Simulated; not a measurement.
## A ladder of methods for C2H6AlN (SMILES CC#[N+][AlH3-])

C2H6AlN: 10 atoms, total charge 0, spin state singlet. As SMILES, `CC#[N+][AlH3-]`. Geometry: optimised at B3LYP/def2-SVP.

Each level gives the adiabatic electron affinity (to the doublet anion, shapes relaxed at B3LYP/def2-SVP, no zero-point term) (eV). The values are calculated.

The electron affinity is E(neutral) − E(anion): positive where the electron is bound.

```csv
level,kind,program,value (eV),less CCSD(T)/def2-SVP,CPU time (all runs)
HF/def2-SVP,Hartree–Fock,unnamed code,-0.34,-0.20,3.4 s
PBE/def2-SVP,GGA,unnamed code,0.28,+0.42,5.5 s
B3LYP/def2-SVP,global hybrid,unnamed code,0.32,+0.46,6.8 s
wB97M-V/def2-SVP,range-separated hybrid,unnamed code,0.14,+0.28,30 s
MP2/def2-SVP,perturbation theory,unnamed code,-0.28,-0.14,3.5 s
CCSD(T)/def2-SVP,coupled cluster or CI,unnamed code,-0.14,0.00,29 s
```

CCSD(T)/def2-SVP is the highest level here, not the true value. The values span -0.34 to 0.32 eV. CPU times are rough (shared hosts, several kinds of processor): they show what a rung costs within a factor of a few.
